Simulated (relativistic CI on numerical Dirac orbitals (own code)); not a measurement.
## Forbidden lines of Lr28+

Method of calculation: Dirac-Coulomb-Breit CI, KLI orbitals optimised for each configuration, QED by a radiative potential, unscaled Slater integrals (own radial code, finite nucleus).

Configurations in the expansion (outside the closed core [Kr] 4d10): 4f14 5s2 5p6 5d7, 4f14 5s2 5p6 5d6 5f, 4f14 5s2 5p5 5d8, 4f14 5s2 5p6 5d6 6s, 4f14 5s2 5p6 5d6 5g, 4f14 5s2 5p5 5d7 5f, 4f14 5s 5p6 5d8, 4f14 5s2 5p6 5d6 6p, 4f14 5s2 5p6 5d5 5f 6s, 4f14 5s2 5p5 5d7 5g, 4f14 5s 5p6 5d7 5f, 4f14 5s2 5p6 5d5 6s 6p, 4f14 5s2 5p6 5d6 6d, 4f14 5s2 5p5 5d7 6s, 4f14 5s2 5p6 5d6 7s, 4f13 5s2 5p6 5d8, 4f14 5s2 5p6 5d5 6s2, 4f14 5s2 5p6 5d4 5f 6s2, 4f14 5s2 5p6 5d4 5g 6s2, 4f14 5s2 5p5 5d5 5f 6s2, 4f14 5p6 5d9, 4f14 5p5 5d10, 4f14 5p5 5d9 5f, 4f14 5p6 5d8 6s, 4f14 5p5 5d9 6s, 4f14 5p5 5d8 5f 6s. Double excitations out of closed p, d and f shells are left out; levels of such configurations are missing from the list, as are those of other unlisted configurations, and high levels can miss mixing partners. These lack a partner that the ground configuration has and come out too high: 4f14 5s2 5p5 5d7 5g, 4f13 5s2 5p6 5d8.

| λ vac (Å) | Lower | Upper | Type | A (s⁻¹) | log gf |
| --- | --- | --- | --- | --- | --- |
| 66.407 | 4f14 5s2 5p6 5d7 4F_9/2 [1] | 4f14 5s2 5p6 5d6 6s 4P_5/2 [78] | E2 | 2.85e+07 | -3.95 |
| 66.542 | 4f14 5s2 5p6 5d7 2D_5/2 [3] | 4f14 5s2 5p6 5d6 6s 4P_1/2 [113] | E2 | 4.97e+07 | -4.18 |
| 66.570 | 4f14 5s2 5p6 5d7 4F_9/2 [1] | 4f14 5s2 5p6 5d6 6s 2F_7/2 [75] | E2 | 4.55e+07 | -3.62 |
| 67.221 | 4f14 5s2 5p6 5d7 2P_3/2 [2] | 4f14 5s2 5p6 5d6 6s 2P_3/2 [85] | E2 | 4.41e+07 | -3.92 |
| 67.367 | 4f14 5s2 5p6 5d7 4F_9/2 [1] | 4f14 5s2 5p6 5d6 6s 4F_9/2 [65] | E2 | 2.25e+07 | -3.81 |
| 67.705 | 4f14 5s2 5p6 5d7 2P_3/2 [2] | 4f14 5s2 5p6 5d6 6s 4P_5/2 [78] | E2 | 4.48e+06 | -4.73 |
| 67.874 | 4f14 5s2 5p6 5d7 2P_3/2 [2] | 4f14 5s2 5p6 5d6 6s 2F_7/2 [75] | E2 | 9.49e+06 | -4.28 |
| 68.132 | 4f14 5s2 5p6 5d7 2D_5/2 [3] | 4f14 5s2 5p6 5d6 6s 2P_3/2 [85] | E2 | 2.16e+07 | -4.22 |
| 68.629 | 4f14 5s2 5p6 5d7 2D_5/2 [3] | 4f14 5s2 5p6 5d6 6s 4P_5/2 [78] | E2 | 4.82e+06 | -4.69 |
| 68.802 | 4f14 5s2 5p6 5d7 2D_5/2 [3] | 4f14 5s2 5p6 5d6 6s 2F_7/2 [75] | E2 | 2.13e+07 | -3.92 |
| 69.654 | 4f14 5s2 5p6 5d7 2D_5/2 [3] | 4f14 5s2 5p6 5d6 6s 4F_9/2 [65] | E2 | 1.96e+06 | -4.85 |
| 74.252 | 4f14 5s2 5p6 5d7 2H_11/2 [9] | 4f14 5s2 5p6 5d6 5f 2K°_15/2 [112] | M2 | 3.42e+04 | -6.34 |
| 467.20 | 4f14 5s2 5p6 5d7 4F_7/2 [4] | 4f14 5s2 5p6 5d7 2G_7/2 [17] | M1 | 3.68e+04 | -5.02 |
| 488.86 | 4f14 5s2 5p6 5d7 4F_5/2 [13] | 4f14 5s2 5p6 5d7 2D_3/2 [19] | M1 | 2.05e+05 | -4.53 |
| 506.13 | 4f14 5s2 5p6 5d7 4F_9/2 [5] | 4f14 5s2 5p6 5d7 2G_7/2 [17] | M1 | 5.08e+04 | -4.81 |
| 522.73 | 4f14 5s2 5p6 5d7 4F_9/2 [5] | 4f14 5s2 5p6 5d7 2H_9/2 [15] | M1 | 7.24e+04 | -4.53 |
| 534.45 | 4f14 5s2 5p6 5d7 4F_7/2 [4] | 4f14 5s2 5p6 5d7 4F_5/2 [13] | M1 | 1.98e+05 | -4.29 |
| 541.63 | 4f14 5s2 5p6 5d7 4F_9/2 [1] | 4f14 5s2 5p6 5d7 4F_9/2 [5] | M1 | 7.32e+04 | -4.49 |
| 581.88 | 4f14 5s2 5p6 5d7 4P_3/2 [6] | 4f14 5s2 5p6 5d7 4P_3/2 [14] | M1 | 9.26e+04 | -4.73 |
| 594.65 | 4f14 5s2 5p6 5d7 4F_9/2 [1] | 4f14 5s2 5p6 5d7 4F_7/2 [4] | M1 | 1.14e+05 | -4.32 |

Terms are leading LS components. Brackets give the number of a level in order of energy, since labels repeat. The list gives strong lines, with weight on those to low levels, among the lowest 400 of 10067 levels, so that lines to higher ones, which can be the strongest, are missing. Levels whose partners in the same complex of configurations lie outside the list can be far off, and so can their lines. Rates are taken at the computed energies, electric ones in the length gauge.

At this charge energies of transitions that change n are usually good to better than 1 %, and those within a shell (Δn = 0) to a few per cent. Terms inside the open d or f shell come out 10 to 20 % too wide with unscaled integrals.

Task: From the table, what is the radiative lifetime of 4f14 5s2 5p6 5d6 6s 4P_5/2?

Result: The listed rates from this level add up to about 3.78e+07 s⁻¹, 97 % of its decay; with all channels τ = 2.57e-08 s.

LS names give the leading component of a level, which can be under half, so a name can repeat, a term be missing and a line seem to break the LS rules.

The calculation behind this took 14 s of wall time on one thread of Arm Neoverse V2. The host was shared with other jobs.
